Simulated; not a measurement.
Am LXIX, 27 electrons, occupied as [Ar] 3d9 (the NIST ground configuration). Calculated with a radial shooting solver on a logarithmic mesh with Libxc functionals: non-relativistic Kohn-Sham, TPSS, spin-polarised, spherical densities, point nucleus; open shells are filled with parallel spins first (spin-orbit coupling, left out, can overturn this in heavy ions); meta-GGA in the generalised Kohn-Sham scheme; relativity is left out, which matters for an element this heavy.

Unscreened Slater integrals over Kohn-Sham orbitals (eV). They are taken over the spin-up orbitals.

\begin{tabular}{lr}
integral & value \\ \hline
F0(3d,3d) & 188.67 \\
F2(3d,3d) & 97.890 \\
F4(3d,3d) & 63.408 \\
F0(3d,3p) & 171.60 \\
F2(3d,3p) & 81.836 \\
G1(3d,3p) & 83.906 \\
G3(3d,3p) & 57.036 \\
F0(3d,3s) & 165.43 \\
G2(3d,3s) & 58.926 \\
F0(3p,3p) & 161.65 \\
F2(3p,3p) & 81.530 \\
F0(3p,3s) & 156.57 \\
G1(3p,3s) & 99.594 \\
F0(3s,3s) & 152.48 \\
\end{tabular}

Derived for the open shells (J is the average intra-shell exchange parameter used in DFT+U). 3d: Racah B = F2/49 - 5 F4/441 = 1.279 eV, C = 35 F4/441 = 5.032 eV, C/B = 3.94, F4/F2 = 0.648, J = (F2 + F4)/14 = 11.52 eV.

The run behind this took 0.09 s (wall time) on one thread (processor not recorded).
